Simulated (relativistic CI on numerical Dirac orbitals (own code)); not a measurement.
Electric-dipole lines of Fr45+

Method of calculation: Dirac-Coulomb-Breit CI, orbitals from a KLI potential per configuration, model QED (radiative potential, 1s self-energy scaled to tabulated hydrogen-like ionisation energies), unscaled Slater integrals (own radial code, finite nucleus).

Configuration list (outside the closed core [Ar] 3d10): 4s2 4p6 4d6, 4s2 4p6 4d5 4f, 4s2 4p5 4d7, 4s 4p6 4d7, 4s2 4p5 4d6 4f, 4s 4p6 4d6 4f, 4s2 4p6 4d5 5s, 4s2 4p6 4d4 4f 5s, 4s2 4p6 4d5 5d, 4s 4p6 4d6 5s, 4s2 4p6 4d5 6s, 4p6 4d8, 4p5 4d9, 4p5 4d8 4f, 4s2 4p6 4d4 5s2, 4s2 4p6 4d3 4f 5s2, 4s2 4p5 4d4 4f 5s2, 4s 4p6 4d4 4f 5s2. Double excitations out of closed p, d and f shells are left out; levels of such configurations are missing from the list, as are those of other unlisted configurations, and high levels can miss mixing partners.

| λ vac (nm) | Lower | Upper | A (s⁻¹) | gf | Branching (%) |
| --- | --- | --- | --- | --- | --- |
| 3.5940 | 4s2 4p6 4d6 5D_3 [4] | 4s2 4p6 4d5 4f 5D°_2 [377] | 4.54e+12 | 4.39e+00 | 83.2 |
| 3.6011 | 4s2 4p6 4d6 3F_4 [1] | 4s2 4p6 4d5 4f 3F°_4 [221] | 2.24e+12 | 3.92e+00 | 99.2 |
| 3.6022 | 4s2 4p6 4d6 3F_4 [1] | 4s2 4p6 4d5 4f 3F°_4 [219] | 2.04e+12 | 3.57e+00 | 96.7 |
| 3.6034 | 4s2 4p6 4d6 3P_2 [2] | 4s2 4p6 4d5 4f 3P°_1 [239] | 5.66e+12 | 3.31e+00 | 97.4 |
| 3.6107 | 4s2 4p6 4d6 3F_4 [1] | 4s2 4p6 4d5 4f 3F°_4 [217] | 1.55e+12 | 2.72e+00 | 97.9 |
| 3.6108 | 4s2 4p6 4d6 3F_4 [1] | 4s2 4p6 4d5 4f 3D°_3 [216] | 5.08e+12 | 6.94e+00 | 91.1 |
| 3.6118 | 4s2 4p6 4d6 3P_2 [2] | 4s2 4p6 4d5 4f 3D°_3 [236] | 4.18e+12 | 5.72e+00 | 83.4 |
| 3.6134 | 4s2 4p6 4d6 5D_4 [5] | 4s2 4p6 4d5 4f 5D°_3 [369] | 3.42e+12 | 4.69e+00 | 81.3 |
| 3.6185 | 4s2 4p6 4d6 3P_2 [2] | 4s2 4p6 4d5 4f 3P°_2 [233] | 4.13e+12 | 4.06e+00 | 99.6 |
| 3.6195 | 4s2 4p6 4d6 3G_5 [7] | 4s2 4p6 4d5 4f 3H°_6 [387] | 3.16e+12 | 8.06e+00 | 56.5 |
| 3.6199 | 4s2 4p6 4d6 3H_6 [8] | 4s2 4p6 4d5 4f 3H°_6 [387] | 2.43e+12 | 6.20e+00 | 43.5 |
| 3.6253 | 4s2 4p6 4d6 3F_4 [1] | 4s2 4p6 4d5 4f 3G°_5 [211] | 4.76e+12 | 1.03e+01 | 100.0 |
| 3.6255 | 4s2 4p6 4d6 3H_6 [8] | 4s2 4p6 4d5 4f 3I°_7 [384] | 5.27e+12 | 1.56e+01 | 100.0 |
| 3.6264 | 4s2 4p6 4d6 3G_5 [7] | 4s2 4p6 4d5 4f 3G°_5 [383] | 2.25e+12 | 4.87e+00 | 65.6 |
| 3.6278 | 4s2 4p6 4d6 5D_3 [4] | 4s2 4p6 4d5 4f 5F°_4 [361] | 1.84e+12 | 3.26e+00 | 47.2 |
| 3.6293 | 4s2 4p6 4d6 3G_5 [7] | 4s2 4p6 4d5 4f 3F°_4 [382] | 2.74e+12 | 4.86e+00 | 56.5 |
| 3.6410 | 4s2 4p6 4d6 3D_3 [10] | 4s2 4p6 4d5 4f 3G°_4 [395] | 4.32e+12 | 7.72e+00 | 82.9 |
| 3.6460 | 4s2 4p6 4d6 5D_4 [5] | 4s2 4p6 4d5 4f 5F°_5 [360] | 3.67e+12 | 8.05e+00 | 78.0 |
| 3.6694 | 4s2 4p6 4d6 3G_5 [7] | 4s2 4p6 4d5 4f 3H°_6 [364] | 1.99e+12 | 5.23e+00 | 41.7 |
| 3.6699 | 4s2 4p6 4d6 3H_6 [8] | 4s2 4p6 4d5 4f 3H°_6 [364] | 2.78e+12 | 7.30e+00 | 58.2 |

Terms are leading LS components. Brackets give the number of a level in order of energy, since labels repeat. The list gives strong lines, with weight on those to low levels, without lines whose two gauges differ by over a factor of 2.5, among the lowest 400 of 8057 levels, so that lines to higher ones, which can be the strongest, are missing. Levels whose partners in the same complex of configurations lie outside the list can be far off, and so can their lines. Rates are taken at the computed energies, electric ones in the length gauge.

At this charge energies of transitions that change n are usually good to better than 1 %, and those within a shell (Δn = 0) to a few per cent.

LS names give the leading component of a level, which can be under half, so a name can repeat, a term be missing and a line seem to break the LS rules.

Timing: the calculation behind this took 10 s of wall time on one thread of Arm Neoverse V2. The host was shared, so the time is rough.
